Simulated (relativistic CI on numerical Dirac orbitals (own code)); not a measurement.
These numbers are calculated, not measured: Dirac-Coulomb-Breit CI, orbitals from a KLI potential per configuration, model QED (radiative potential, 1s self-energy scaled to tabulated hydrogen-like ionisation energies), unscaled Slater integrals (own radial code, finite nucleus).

The strongest absorption lines from the ground level of an ion, among the configurations computed and to levels below about 1870 eV (vacuum wavelength in Å, gf): 9.5342 (0.79), 15.437 (0.0051), 19.907 (0.86), 20.207 (1.2), 20.412 (0.33), 21.771 (0.0091), 22.535 (0.0051), 33.123 (0.016).

(1) Which ion is it?
A. Pt57+
B. Th69+
C. Th67+
D. Th71+

## Answers

(1) B. Th69+ has 21 electrons and the ground level 3s²3p⁶3d³ ²D3/2; the strongest line goes to 3s²3p⁵3d⁴ ²F°5/2. The pattern of lines fixes the number of electrons, and along that sequence the line energies rise steadily with the charge (about as its square where n changes within one kind of shell, about linearly where n is kept but much faster in heavy ions where fine structure, which grows about as Z⁴, sets the gap, and irregularly where shells cross), which fixes Z. Configurations outside the model, such as inner-shell arrays, can give stronger lines. At this charge energies of transitions that change n are usually good to better than 1 %, and those within a shell (Δn = 0) to a few per cent.

LS names give the leading component of a level, which can be under half, so a name can repeat, a term be missing and a line seem to break the LS rules.

The run behind this needed 2 s of wall time on one thread of AMD EPYC 7R43 (Zen 3). The host was shared with other jobs.
